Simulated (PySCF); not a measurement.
A geometry optimisation on `O=C1C=CC([SiH3])=CC1=O`.

Computed with PBE0/def2-SV(P) geometry optimisation, gas phase (PySCF 2.14.0). Start geometry: GFN2-xTB. The input is one job of a driver script: a line of settings, then coordinates in Å.

Input:
```
{"job": {"xc": "PBE0", "basis": "def2-SV(P)", "grid": 1, "kind": "geom"}, "charge": 0, "multiplicity": 1}
O     -3.473959    -0.221235     0.156064
C     -2.268407    -0.137595     0.078492
C     -1.413504    -1.244655    -0.352644
C     -0.077115    -1.134661    -0.385710
C      0.623427     0.075167    -0.008272
Si     2.519415     0.074395    -0.088616
C     -0.085493     1.152149     0.384063
C     -1.546556     1.173760     0.444058
O     -2.180433     2.158917     0.755270
H     -1.920683    -2.157464    -0.632329
H      0.527657    -1.974132    -0.701989
H      3.004317     1.370135     0.375180
H      2.899298    -0.179459    -1.479452
H      2.982375    -1.020322     0.766635
H      0.405246     2.072988     0.667339
```

Output:
```
step   0  E = -671.18990960  max force = 0.019491
step   1  E = -671.19257666  max force = 0.001857
step   2  E = -671.19270051  max force = 0.001473
step   3  E = -671.19278274  max force = 0.003266
step   4  E = -671.19288184  max force = 0.001840
step   5  E = -671.19292508  max force = 0.001348
step   6  E = -671.19296342  max force = 0.000514
step   7  E = -671.19297354  max force = 0.000230
optimisation converged
```

Energies in Eh; «max force» is the largest Cartesian gradient component in Eh/bohr.

Task: How much energy does the optimisation release, in kJ/mol?

Result: E(step 0) − E(last step) = 0.003064 Eh, which is 8.0 kJ/mol.

Task: Give the first gradient maximum in eV/Å.

Result: With 1 Eh/bohr = 51.422 eV/Å, 1.002 eV/Å.

In short: final energy -671.19297 Eh after 7 steps; dipole 4.86 D.

Task: How long does this job take on Arm Neoverse V2, one thread, shared host? And the peak memory of the process?

Result: About 57 s, with 0.61 GiB resident at the peak, the Python interpreter and its libraries included.
Labels such as C1 count atoms from 1, the log's own numbers from 0.
